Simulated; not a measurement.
Results of a calculation; reference values are marked as such.
Species: Cm V. Configuration: [Hg] 5f(up 3.5, down 3.5) 6p(up 3, down 2) (fractional occupations, a model configuration).

Level of theory: scalar-relativistic Kohn-Sham, PBE, spin-polarised, spherical densities, point nucleus (a radial shooting solver on a logarithmic mesh with Libxc functionals).

Energy parts (eV):
total: -849599.07
kinetic: 1020758.89
electron-nucleus: -2166765.12
Hartree: 310254.34
exchange-correlation: -13847.17

Orbitals (lengths in bohr, moments of r in powers of bohr; r(90%) holds 90 % of the orbital's charge):
orbital  occ.  eigenvalue (eV)      <r^2>  r(90%)
1s up       1        -129024.5  0.0002308  0.0238
1s down     1        -129024.5  0.0002308  0.0238
2s up       1        -24558.36   0.003430  0.0840
2s down     1        -24558.34   0.003430  0.0840
2p up       3        -20062.80   0.003149  0.0830
2p down     3        -20062.76   0.003149  0.0830
3s up       1        -6316.178    0.02199   0.204
3s down     1        -6316.153    0.02199   0.204
3p up       3        -5082.093    0.02404   0.215
3p down     3        -5082.065    0.02404   0.215
3d up       5        -4087.944    0.02010   0.203
3d down     5        -4087.917    0.02010   0.203
4s up       1        -1680.323     0.1006   0.427
4s down     1        -1680.279     0.1006   0.427
4p up       3        -1278.321     0.1189   0.467
4p down     3        -1278.274     0.1189   0.467
4d up       5        -900.2052     0.1291   0.495
4d down     5        -900.1538     0.1291   0.495
4f up       7        -508.2608     0.1250   0.505
4f down     7        -508.2101     0.1250   0.505
5s up       1        -412.2352     0.4196   0.864
5s down     1        -412.1325     0.4196   0.864
5p up       3        -285.4159     0.5379   0.984
5p down     3        -285.3257     0.5377   0.983
5d up       5        -159.0124     0.7346    1.17
5d down     5        -158.8766     0.7331    1.17
6s up       1         -93.8169      1.968    1.88
6s down     1         -93.1209      1.963    1.88
6p up       3         -62.6642      2.913    2.30
6p down     2         -61.8588      2.921    2.31
5f up     3.5         -44.3710      1.635    1.84
5f down   3.5         -43.9374      1.621    1.83

The highest occupied level is 5f down at -43.937 eV. Summed over all electrons, <r^2> = 45.69 bohr^2, which gives a Langevin (diamagnetic) susceptibility term of -36.2 x 10^-6 cm^3/mol. The density falls to 0.001 e/bohr^3 at r = 3.30 bohr.

The run behind this took 0.29 s on one thread (processor not recorded).
